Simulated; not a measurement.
The numbers below are computed, except where a source is named.
All-electron atom: Fm LXXVII in [Ar] 3d6.

Code: a radial shooting solver on a logarithmic mesh with Libxc functionals. Model: scalar-relativistic Kohn-Sham, PBE, spin-polarised, spherical densities, finite nucleus; open shells are filled with parallel spins first (spin-orbit coupling, left out, can overturn this in heavy ions); Fermi nuclear charge, rms radius 5.89 fm (estimated from 0.836 A^(1/3) + 0.57 fm).

Energy parts (eV):
part                       energy
total                  -769346.10
kinetic                 973083.48
electron-nucleus      -1821792.70
Hartree                  88074.04
exchange-correlation     -8710.93

Orbitals (lengths in bohr, moments of r in powers of bohr):
orbital  occ.  eigenvalue (eV)       <r^4>
1s up       1        -148603.1   1.238e-07
1s down     1        -148602.8   1.238e-07
2s up       1        -33464.54  0.00001592
2s down     1        -33440.32  0.00001588
2p up       3        -28068.28  0.00001577
2p down     3        -28046.48  0.00001572
3s up       1        -12562.99   0.0004914
3s down     1        -12530.03   0.0004935
3p up       3        -11051.43   0.0005949
3p down     3        -11020.21   0.0005980
3d up       5        -10025.49   0.0004301
3d down     1        -9986.433   0.0004338

The highest occupied level is 3d down at -9986.4 eV. Summed over all electrons, <r^2> = 0.2742 bohr^2, which gives a Langevin (diamagnetic) susceptibility term of -0.217 x 10^-6 cm^3/mol. Spin moment in Bohr magnetons: 4.

The run behind this took 0.15 s of wall time on one thread (processor not recorded).
